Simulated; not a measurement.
Program: an electronic-structure code.

input.yaml

```yaml
crystal:
  periodic: [false, false, false]
  atoms:
    - { symbol: In, position_ang: [-0.07136, 0.083092, 0.571531] }
    - { symbol: Cl, position_ang: [0.566821, -1.207748, 2.707316] }
    - { symbol: Cl, position_ang: [1.790979, 0.612047, -0.724243] }
    - { symbol: Cl, position_ang: [-2.178218, -0.519747, -0.218948] }
    - { symbol: F, position_ang: [-0.108223, 1.032355, 2.404343] }
magnetization:
  spin_polarized: true
  initial_magnetization: 1
basis:
  gaussian: { orbitals: def2-SVP }
hamiltonian:
  xc: b3lyp
  dispersion: d4
neb:
  order_check: false
  images: 7
  f_tol: 0.05
  max_iterations: 8
  spring: 0.5
  final_atoms:
    - { symbol: In, position_ang: [-0.08445419, -0.13054275, -0.00801367] }
    - { symbol: Cl, position_ang: [0.12080015, 0.18672379, 2.31545161] }
    - { symbol: Cl, position_ang: [1.76841701, 0.27427088, -1.36558732] }
    - { symbol: Cl, position_ang: [-2.13331152, -0.83829681, -0.86898974] }
    - { symbol: F, position_ang: [0.32854755, 0.5078439, 4.66713812] }
  initial_path:
    images:
      - { positions_ang: [[-0.07136, 0.083092, 0.571531], [0.566821, -1.207748, 2.707316], [1.790979, 0.612047, -0.724243], [-2.178218, -0.519747, -0.218948], [-0.108223, 1.032355, 2.404343]] }
      - { positions_ang: [[-0.07761853, 0.04201074, 0.43075282], [0.46939792, -0.86849364, 2.6991196], [1.79236273, 0.55637475, -0.90753132], [-2.19301465, -0.58003635, -0.40023584], [0.00887153, 0.8501435, 2.91789374]] }
      - { positions_ang: [[-0.08387706, 0.00092948, 0.28997464], [0.37197485, -0.52923928, 2.6909232], [1.79374646, 0.5007025, -1.09081963], [-2.20781131, -0.64032569, -0.58152369], [0.12596606, 0.667932, 3.43144448]] }
      - { positions_ang: [[-0.09013558, -0.04015178, 0.14919646], [0.27455177, -0.18998493, 2.6827268], [1.79513019, 0.44503025, -1.27410795], [-2.22260796, -0.70061504, -0.76281153], [0.24306059, 0.4857205, 3.94499522]] }
      - { positions_ang: [[-0.09639411, -0.08123304, 0.00841828], [0.1771287, 0.14926943, 2.67453041], [1.79651392, 0.389358, -1.45739626], [-2.23740462, -0.76090439, -0.94409937], [0.36015511, 0.303509, 4.45854596]] }
      - { positions_ang: [[-0.09340913, -0.09356047, 0.00431029], [0.16304656, 0.15863302, 2.58476071], [1.78948969, 0.36058622, -1.43444403], [-2.21138134, -0.78025249, -0.92532197], [0.35225322, 0.35459273, 4.510694]] }
      - { positions_ang: [[-0.09042415, -0.1058879, 0.0002023], [0.14896443, 0.16799661, 2.49499101], [1.78246546, 0.33181444, -1.41149179], [-2.18535807, -0.7996006, -0.90654456], [0.34435133, 0.40567645, 4.56284204]] }
      - { positions_ang: [[-0.08743917, -0.11821532, -0.00390569], [0.13488229, 0.1773602, 2.40522131], [1.77544123, 0.30304266, -1.38853955], [-2.15933479, -0.8189487, -0.88776715], [0.33644944, 0.45676017, 4.61499008]] }
      - { positions_ang: [[-0.08445419, -0.13054275, -0.00801367], [0.12080015, 0.18672379, 2.31545161], [1.76841701, 0.27427088, -1.36558732], [-2.13331152, -0.83829681, -0.86898974], [0.32854755, 0.5078439, 4.66713812]] }
  n_images: 5
```

Launched with:

```bash
$ dft run input.yaml --threads 4 --pin off --max-ram 5120MiB --backend cpu --events-out ev --progress --plain --runs-dir out
```

Question: What does the program answer?

Answer: The program refused the input.

```
Error: YAML parse error: error: line 40 column 3: unknown field `n_images`, expected one of images, spring, climbing, order_check, relax_end_points, f_tol, exx_force_gate, max_iterations, max_displacement, density_extrapolation, optimiser, initial_path, freeze_fraction, magnetization_jump, magnetization_bend, levels_near_fermi, parallel_images, constraints, final_atoms
  --> <input>:40:3
   |
38 |       - { positions_ang: [[-0.08743917, -0.11821532, -0.00390569], …
39 |       - { positions_ang: [[-0.08445419, -0.13054275, -0.00801367], …
40 |   n_images: 5
   |   ^ unknown field `n_images`, expected one of images, spring, climbing, order_check, relax_end_points, f_tol, exx_force_gate, max_iterations, max_displacement, density_extrapolation, optimiser, initial_path, freeze_fraction, magnetization_jump, magnetization_bend, levels_near_fermi, parallel_images, constraints, final_atoms
```

Timing: the B3LYP-D4/def2-SVP path search behind this (5 atoms in its input) lasted 0.02 s of wall time on 4 threads of Arm Neoverse V2. The host was shared, so the time is rough. The program was a development build.
